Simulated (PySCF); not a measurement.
Match the calculated data to a structure.

All candidates are C4H14BN.

* UV, strongest line: among the 10 lowest singlet transitions: S4 at 8.25 eV (150 nm, f = 0.043) [TDDFT CAM-B3LYP/def2-SVPD]
* XPS: B1s 193.4, C1s 290.9, C1s 291.2, C1s 292.0, C1s 292.0, N1s 406.8 eV [ΔSCF SCAN, pcX-2 on the ionised atom, pcseg-1 elsewhere, spin-free X2C]
* 1H NMR: chemical shifts (computed TMS as zero) by class: 3.14 (1 H), 2.27 (1 H), 2.22 (3 H), 2.07 (3 H), 1.18 (3 H), 1.04 (3 H) ppm [GIAO PBE0/pcSseg-1]
* Dipole: 5.30 D [CAM-B3LYP/def2-SVPD]
* 13C NMR: chemical shifts (computed TMS as zero) by class: 54.9 (1 C), 32.5 (1 C), 22.1 (1 C), 14.1 (1 C) ppm [GIAO PBE0/pcSseg-1]
* UV, first state: lowest singlet excitation: 7.17 eV (173 nm, f = 0.023) [TDDFT CAM-B3LYP/def2-SVPD]
* Valence photoelectron: vertical ionisation energy: 10.09 eV [ΔSCF CAM-B3LYP/def2-SVPD]
* Rotational structure: rotational constants A, B, C: 4.307, 2.572, 2.303 GHz [PBE0-D3(BJ)/def2-SVP]

The electronic properties come from PySCF, for the isolated species, density fitting. Levels stand in brackets. One conformer (not necessarily the lowest) at the PBE0-D3(BJ)/def2-SVP geometry, without solvent, vibrations or thermal averaging. NMR values are class means; diastereotopic atoms form classes of their own.

Task: Which candidate is it?
A. `[BH3-][N@H+](C)C(C)C`
B. `[BH3-][N@H+](C)CCC`
C. `[H]B([H])([H])<-NC(C)(C)C`

Result: A. It is `[BH3-][N@H+](C)C(C)C`. Numbering: `[BH3-:1][N@H+:2]([CH3:3])[CH:4]([CH3:5])[CH3:6]`. 4 carbons fall into 4 classes; from least to most shielded: sp3 carbon bound to nitrogen [C4] (54.9 ppm), N-methyl carbon [C3] (32.5 ppm), methyl carbon [C6] (22.1 ppm), methyl carbon [C5] (14.1 ppm). Hydrogen classes from least to most shielded: 1 H on an sp3 carbon bound to nitrogen, C4 (3.14 ppm), 1 H on a nitrogen bonded to B, 2 C and H, N2 (2.27 ppm), 3 H on an N-methyl carbon, C3 (2.22 ppm), 3 H on a four-coordinate boron, B1 (2.07 ppm), 3 H on a methyl carbon, C5 (1.18 ppm, a mean of values up to 1.7 ppm apart in this geometry), 3 H on a methyl carbon, C6 (1.04 ppm). The core levels belong to: B1s 193.4 eV, four-coordinate boron [B1]; C1s 290.9 eV, methyl carbon [C5]; C1s 291.2 eV, methyl carbon [C6]; C1s 292.0 eV, sp3 carbon bound to nitrogen [C4]; C1s 292.0 eV, N-methyl carbon [C3]; N1s 406.8 eV, nitrogen bonded to B, 2 C and H [N2]. The optimised geometry has point group C1 and is an asymmetric top.

The others, at the same levels:
- `[BH3-][N@H+](C)CCC` fails: its computed 13C shifts are 59.4 (1 C), 40.1 (1 C), 23.7 (1 C), 12.8 (1 C) ppm, 1H shifts are 2.88 (1 H), 2.37 (3 H), 2.09 (1 H), 2.07 (3 H), 2.05 (1 H), 1.54 (1 H), 0.99 (3 H), 0.89 (1 H) ppm and rotational constant A is 6.727 GHz (against 4.307 GHz).
- `[H]B([H])([H])<-NC(C)(C)C` fails: its computed core binding energies are B1s 193.4, C1s 291.2 (×3), C1s 292.2, N1s 406.9 eV and smallest rotational constant is 2.478 GHz (against 2.303 GHz).

Each candidate is one conformer, not necessarily the lowest. Dipoles, sizes and rotational constants follow the conformer. The torsions of the flexible species, by atom-mapped SMILES:
- `[BH3-:1][N@H+:2]([CH3:3])[CH:4]([CH3:5])[CH3:6]`: B1–N2–C4–C5 73°
- `[BH3-:1][N@H+:2]([CH3:3])[CH2:4][CH2:5][CH3:6]`: B1–N2–C4–C5 -169°, N2–C4–C5–C6 175°

Cost: 8 timed runs behind this (inputs of 20 atoms) took 22 s to 5.9 min of wall time each (median 1.7 min), on one thread of various AMD EPYC and Arm Neoverse processors. Among them: PBE0/pcSseg-1 NMR shielding (2 runs), 22 to 52 s each; PBE0-D3(BJ)/def2-SVP geometry optimisation (3 runs), 49 s to 3.5 min each; TDDFT CAM-B3LYP/def2-SVPD, 5.9 min. This isn't a like-for-like benchmark. The hosts were shared with other jobs, which can slow a run.
